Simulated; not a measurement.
The numbers below are computed, except where a source is named.
Pa, 91 electrons, occupied as [Hg] 5f2 6p5 6d1 7s2 6f1 (not the ground configuration). Level of theory: Dirac Kohn-Sham, PBEsol, spin-unpolarised, spherical densities, finite nucleus; open shells fill j = l - 1/2 first; Fermi nuclear charge, rms radius 5.6995 fm (a radial shooting solver on a logarithmic mesh with Libxc functionals).

X-ray form factor f0, the Fourier transform of the density (f0(0) = 91):

sin(theta)/lambda (1/angstrom)  f0 (electrons)
0.05                                    88.435
0.1                                     84.777
0.15                                    80.359
0.2                                     75.991
0.25                                    71.831
0.3                                     67.901
0.4                                     60.836
0.5                                     54.830
0.6                                     49.678
0.8                                     41.317
1                                       34.943
1.25                                    28.773
1.5                                     23.906
2                                       17.444

Cost: the run behind this took 0.29 s (wall time) on one thread (processor not recorded).
